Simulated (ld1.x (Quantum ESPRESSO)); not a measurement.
# Pseudopotential generation for selenium: PAW, PBE, scalar-relativistic.

ld1.x (Quantum ESPRESSO) 7.5 input, shortened:

```
&input
   title='Se', zed=34., rel=1, dft='PBE', iswitch=3,
   config='[Ar] 3d10 4s2 4p4'
 /
 &inputp
   pseudotype=3, lpaw=.true., tm=.true., lloc=-1, rcloc=1.10,
   nlcc=.true.,
   which_augfun='BESSEL', rmatch_augfun=1.20
 /
4
4S  1  0   2.00   0.00  1.35  1.45  0.0
4S  1  0   0.00   1.00  1.35  1.45  0.0
4P  2  1   4.00   0.00  1.50  1.60  0.0
4P  2  1   0.00  -0.15  1.50  1.60  0.0
 &test
   configts(1)='4s2 4p4'
 /
```

All-electron outer shells of the reference configuration (PBE, scalar-relativistic, ld1.x):

```json
{"shell": "3p", "level (eV)": "-152.98", "outermost node (bohr)": "0.21", "outermost maximum (bohr)": "0.50"}
{"shell": "3d", "level (eV)": "-53.12", "outermost node (bohr)": "–", "outermost maximum (bohr)": "0.45"}
{"shell": "4s", "level (eV)": "-17.29", "outermost node (bohr)": "0.70", "outermost maximum (bohr)": "1.51"}
{"shell": "4p", "level (eV)": "-6.51", "outermost node (bohr)": "0.74", "outermost maximum (bohr)": "1.82"}
```

Q: Is a potential produced?

A: No. ld1.x (Quantum ESPRESSO) 7.5 stopped with "new_paw_hamiltonian: negative rho": the spherical valence density built from the smooth waves and the augmentation charge turned negative at some radius.

Timing: the calculation behind this lasted 0.13 s of wall time on one thread (processor not recorded).
